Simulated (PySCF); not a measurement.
Species: Cu(py)I, C₅H₅CuIN (singlet state).
Geometry (PBE0-D3(BJ)/def2-SVP, Å), atoms numbered from 1 in this order:
```
atom  x, y, z in Å
Cu1    0.0081   -0.0238   -2.7884
N2     0.0057   -0.0116   -0.8647
C3     0.7893   -0.8525   -0.1730
C4     0.8153   -0.8737    1.2158
C5    -0.0018    0.0101    1.9165
C6    -0.8151    0.8828    1.1978
C7    -0.7817    0.8401   -0.1903
H8     1.4145   -1.5296   -0.7599
H9     1.4700   -1.5762    1.7339
H10   -0.0050    0.0184    3.0089
H11   -1.4725    1.5934    1.7014
H12   -1.4040    1.5078   -0.7909
I13    0.0079   -0.0372   -5.1849
```

Computed at PBE0/pcSseg-1 (pcSseg-2 on Cu, def2-TZVP on I) (PySCF, non-relativistic but for the core potentials past Kr), with Q(63Cu) = −0.22 b, Q(14N) = 0.02044 b: Cu1, 63Cu (I = 3/2): χzz = 45.71 MHz, η = 0.017; N2, 14N (I = 1): χzz = -3.451 MHz, η = 0.216.

Question: Find the zero-field quadrupole resonance frequencies of 63Cu at Cu1.

Answer: From ν = (|χ|/2)√(1 + η²/3): ν = 22.86 MHz (copper bonded to I and N).

Question: Find the zero-field quadrupole resonance frequencies of 14N at N2.

Answer: From ν± = (3/4)|χ|(1 ± η/3) and ν0 = |χ|η/2: ν+ 2.775 MHz, ν− 2.402 MHz, ν0 0.373 MHz (nitrogen bonded to 2 C and Cu).

In a crystal, neighbours and librations shift these lines. Isolated species at its PBE0-D3(BJ)/def2-SVP geometry, gas phase. Atoms past krypton carry effective core potentials; spin–orbit coupling is left out. The small basis limits the accuracy of the gradients. Field gradients at transition-metal nuclei can change strongly with the functional.

The PySCF run behind this (13 atoms in its input) took 78 s on one thread of Arm Neoverse V1, with a peak memory of 1.3 GiB. The host was shared with other jobs.
